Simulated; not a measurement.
Fm I, 100 electrons, occupied as [Rn] 5f12 7s2 (the NIST ground configuration).

All-electron calculation, scalar-relativistic Kohn-Sham, r2SCAN, spin-polarised, spherical densities, finite nucleus; open shells are filled with parallel spins first (spin-orbit coupling, left out, can overturn this in heavy ions); meta-GGA in the generalised Kohn-Sham scheme; Fermi nuclear charge, rms radius 5.89 fm (estimated from 0.836 A^(1/3) + 0.57 fm); hard spherical wall at 1.5 bohr. Program: a radial shooting solver on a logarithmic mesh with Libxc functionals.

Energy parts (eV):
part                       energy
total                  -941727.10
kinetic                1162373.48
electron-nucleus      -2453534.94
Hartree                 364793.74
exchange-correlation    -15359.37

Orbitals (lengths in bohr, moments of r in powers of bohr; r(max) is where P^2 peaks):
\begin{tabular}{lrrr}
orbital & occ. & eigenvalue (eV) & r(max) \\ \hline
1s down & 1 & -142485.1 & 0.006918 \\
1s up & 1 & -142485.1 & 0.006918 \\
2s up & 1 & -27398.21 & 0.04224 \\
2s down & 1 & -27398.21 & 0.04224 \\
2p up & 3 & -21977.58 & 0.03707 \\
2p down & 3 & -21977.57 & 0.03707 \\
3s up & 1 & -6959.412 & 0.1203 \\
3s down & 1 & -6958.868 & 0.1203 \\
3p up & 3 & -5479.433 & 0.1252 \\
3p down & 3 & -5478.849 & 0.1252 \\
3d up & 5 & -4352.821 & 0.1030 \\
3d down & 5 & -4352.372 & 0.1030 \\
4s up & 1 & -1722.773 & 0.2673 \\
4s down & 1 & -1722.526 & 0.2673 \\
4p up & 3 & -1241.719 & 0.2898 \\
4p down & 3 & -1241.585 & 0.2899 \\
4d up & 5 & -811.6141 & 0.2927 \\
4d down & 5 & -811.4398 & 0.2928 \\
4f up & 7 & -375.6257 & 0.2517 \\
4f down & 7 & -375.2023 & 0.2517 \\
5s up & 1 & -273.3539 & 0.5516 \\
5s down & 1 & -272.0146 & 0.5510 \\
5p up & 3 & -128.1763 & 0.6236 \\
5p down & 3 & -126.3637 & 0.6229 \\
5d up & 5 & 12.3287 & 0.7082 \\
5d down & 5 & 14.3740 & 0.7073 \\
6s up & 1 & 114.0396 & 1.044 \\
6s down & 1 & 115.6263 & 1.044 \\
5f up & 7 & 152.6187 & 0.8422 \\
5f down & 5 & 154.6904 & 0.8421 \\
6p up & 3 & 194.0852 & 1.104 \\
6p down & 3 & 195.4285 & 1.105 \\
6d up & 0 & 294.6570 & 1.150 \\
6d down & 0 & 295.8605 & 1.151 \\
6f up & 0 & 414.0760 & 1.186 \\
6f down & 0 & 415.2471 & 1.186 \\
7s up & 1 & 521.9757 & 1.251 \\
7s down & 1 & 523.1151 & 1.251 \\
7p up & 0 & 630.7859 & 1.269 \\
7p down & 0 & 631.9446 & 1.269 \\
\end{tabular}

The highest occupied level is 7s down at 523.12 eV. The configuration is held as typed, so some empty levels lie below it. Summed over all electrons, <r^2> = 33.09 bohr^2, which gives a Langevin (diamagnetic) susceptibility term of -26.2 x 10^-6 cm^3/mol. The pressure on the wall is 271000 GPa. The spin density at the nucleus is -31.70 e/bohr^3 (1s 0.09, 2s -1.52, 3s -22.82, 4s 30.14, 5s -73.93, 6s 33.44, 7s 2.91). The electron density at the nucleus is 1.37e+07 e/bohr^3 (large components only).

Time and hardware: the run behind this took 0.35 s of wall time on one thread (processor not recorded).
